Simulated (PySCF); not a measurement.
# Telling isomers of C$_{5}$H$_{9}$BO$_{2}$S apart by NMR

One computed conformer, no solvent model, one averaged value for each set of equivalent atoms, non-relativistic. Structure optimised with PBE0-D3(BJ)/def2-SVP; GIAO PBE0/pcSseg-1 shieldings; PySCF 2.14.

Shifts are taken against calculated references (same method and geometry level): $^{1}$H and $^{13}$C against TMS. Where no couplings were computed, multiplicities follow the n + 1 count of equivalent neighbours, and m marks all less simple cases (inequivalent or close neighbours, rings, F or P nearby). Couplings to H on boron are left out. Carbons bonded to boron are broad in practice. Shifts are as computed. Against solution values, carbons near 30 ppm lie about +2 ppm off and those near 130 ppm about +5 ppm. Of 1309 compounds with measured shifts, 239 miss one by over three times the rms of a fit or turn the order of signals round; such compounds aren't used in these exercises.

(1) Tabulate the signals of `CC(=S)C1COBOC1`, `CC(=S)[C@@H]1CCOBO1` and their relative energies.

(2) What is the quickest way to tell CC(=S)C1COBOC1 from CC(=S)[C@@H]1CCOBO1?

## Answers

(1) 
```tsv
SMILES	carbon types	δC	δH	E rel. (kcal/mol)
CC(=S)C1COBOC1	1×C 1×CH 2×CH2 1×CH3	275.2, 70.9, 60.4, 47.4	4.16 (br, 1H), 3.99 (m, 2H), 3.78 (m, 2H), 3.46 (m, 1H), 3.15 (s, 3H)	2.4
CC(=S)[C@@H]1CCOBO1	1×C 1×CH 2×CH2 1×CH3	280.1, 85.8, 63.1, 41.3, 38.9	4.69 (m, 1H), 4.29 (br, 1H), 4.08 (m, 1H), 3.99 (m, 1H), 3.14 (s, 3H), 2.08 (m, 1H), 1.54 (m, 1H)	0.0
```

Energies are electronic energies at PBE0/pcSseg-1 on these geometries, without zero-point or thermal terms, each for the one conformer computed, which needn't be the lowest.

(2) Count the carbon signals: 4 against 5. The first has an sp3 CH in a ring at 60.4 ppm, the second an sp3 CH2 in a ring at 38.9 ppm. Their most deshielded carbons lie at 275.2 and 280.1 ppm. In the proton spectra the most deshielded non-exchanging signals are 4.16 (br, 1H) and 4.69 (m, 1H).

Timing: of two timed runs behind this (PBE0/pcSseg-1 NMR shielding; inputs of 18 atoms), the shorter needed 76 s of wall time and the longer 91 s, on one thread of Arm Neoverse N1 or Intel Xeon at 2.7 GHz. The hosts were shared, so the times are rough.
